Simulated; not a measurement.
Reactions of CH$_{7}$FN$_{2}$Si (`NC[SiH](N)F`).

Computed with an electronic-structure code on PBE0-D4/def2-TZVP structures; ΔE is electronic, products minus reactants. CBS: MP2 limit from def2 TZ/QZ plus the TZ coupled-cluster correction, frozen cores. This one scheme is used for every species. One conformer a species, not always the lowest.

(1) Order these by ΔE at CCSD(T)/CBS, lowest first. (Estimate.)
A. `NC[SiH](N)F` + `N[SiH](O)F` → `N[Si@@H](F)O[Si@@H](N)F` + CH₃NH₂
B. `NC[SiH](N)F` + CH₃OH → `CO[SiH](N)F` + CH₃NH₂
C. `NC[SiH](N)F` + `O[SiH3]` → `NCO[SiH3]` + `N[SiH2]F`
D. `NC[SiH](N)F` + `N[SiH](O)S` → `N[Si@H](F)S[Si@@H](N)O` + CH₃NH₂
E. `NC[SiH](N)F` + CH₃NH₂ → `CNCN` + `N[SiH2]F`
F. `NC[SiH](N)F` + `CBOC` → `CBO[SiH](N)F` + `CCN`

Largest T1 diagnostic: 0.012, for `CBOC`.

## Answers

(1) F (-40.6 kcal/mol), A (-32.1 kcal/mol), B (-28.2 kcal/mol), D (-20.0 kcal/mol), E (+9.6 kcal/mol), C (+12.6 kcal/mol).

Wall-clock times of runs on species here: PBE0-D4/def2-TZVP vibrational analysis (12 runs), 22 s to 3.4 min each. They ran on 2 to 4 threads of various AMD EPYC, Arm Neoverse and Intel Xeon processors (where recorded). Some shared hosts; development build.
